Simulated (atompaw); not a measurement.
**Sb (Z = 51): PAW (atompaw) pseudisation with PBE, scalar-relativistic reference atom.**

* Element: Sb (Z = 51)
* Generator: atompaw 4.2.0.5
* Type: PAW
* Functional: PBE
* Relativity: scalar-relativistic
* Frozen core: [Kr] 4d10
* Valence charge: 5
* Reference configuration: 5s1.75 5p3.25
* Partial waves: 5s (bound): rc 2.30 bohr; 5s channel at 0.7 Ry: rc 2.30 bohr; 5p (bound): rc 2.30 bohr; 5p channel at 4.7 Ry: rc 2.30 bohr; 5d channel at 0.05 Ry: rc 2.30 bohr; 5d channel at 1.5 Ry: rc 1.60 bohr
* Local potential: troulliermartins scheme with l = 3 at -0.5 Ry, radius 1.75 bohr
* Core correction: smooth core density matched at 2.30 bohr
* Augmentation charge: sinc compensation charge, radius 2.15 bohr; PAW radius 2.30 bohr; waves and projectors: custom rrkj gramschmidtortho

All-electron outer shells of the reference configuration (PBE, scalar-relativistic, ld1.x):

```tsv
shell	level (eV)	outermost node (bohr)	outermost maximum (bohr)
4p	-102.16	0.39	0.76
4d	-33.86	0.38	0.84
5s	-13.04	0.95	1.90
5p	-4.98	1.04	2.32
```

Task: Does the generator finish with these settings?

Result: No. atompaw 4.2.0.5 stopped with "atompaw: The overlap operator has at least one negative eigenvalue!": the overlap operator built from these waves and projectors is not positive definite.

Cost: the atompaw run behind this lasted 2.9 s of wall time on one thread (processor not recorded).
